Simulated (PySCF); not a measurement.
An unknown gives this computed stick spectrum. Method: TDDFT CAM-B3LYP/def2-SVPD, vertical, gas phase, core orbitals frozen in the response in PySCF 2.14.0, density-fitted response routines. Geometries: GFN2-xTB, one conformer each.

```
state  E (eV)  λ (nm)       f
   S1    7.26   170.8  0.0015
   S2    7.33   169.2   0.017
   S3    7.64   162.2  0.0057
   S4    7.72   160.6  0.0002
   S5    7.85   158.0   0.016
   S6    7.97   155.6  0.0062
   S7    8.08   153.4  0.0095
   S8    8.22   150.7  0.0011
```

Orbital energies (eV): HOMO-3 -10.61, HOMO-2 -9.69, HOMO-1 -9.19, HOMO -9.12, LUMO 1.12, LUMO+1 1.67, LUMO+2 1.74.

**Question.** Which structure fits? All have the formula C4H9O2P.
A. `CO/C=P\COC`
B. `O=[PH]1CCOCC1`
C. `C=C(C)[P@@](O)(C)=O`

**Answer.** B. Its S1, at 7.26 eV, is the highest among the candidates; the nearest of the others has S1 at 6.48 eV. S1 is HOMO→LUMO (72%), HOMO→LUMO+3 (11%). Löwdin shares by element: HOMO oxygen 54%, phosphorus 8%, carbon 7% or more (atoms not listed hold the other 32%); LUMO carbon 21% or more, phosphorus 9%, oxygen 8% or more (atoms not listed hold the other 62%). At the same level the other candidates give, for their lowest levels:
- `CO/C=P\COC`: 4.44 eV (f 0.005); 4.96 eV (f 0.320); 5.86 eV (f 0.003); 6.05 eV (f 0.015); 6.25 eV (f 0.045); T1 2.54 eV; HOMO -7.65, LUMO -0.09 eV
- `C=C(C)[P@@](C)(=O)O`: 6.48 eV (f 0.002); 7.11 eV (f 0.217); 7.45 eV (f 0.170); 7.60 eV (f 0.004); 7.65 eV (f 0.054); T1 4.33 eV; HOMO -9.34, LUMO 0.61 eV
Triplets come from the Tamm–Dancoff approximation.

Run times: 3 timed runs behind this (TDDFT CAM-B3LYP/def2-SVPD; inputs of 16 atoms) took 2.2 to 2.8 min of wall time each, on one thread (processor not recorded).
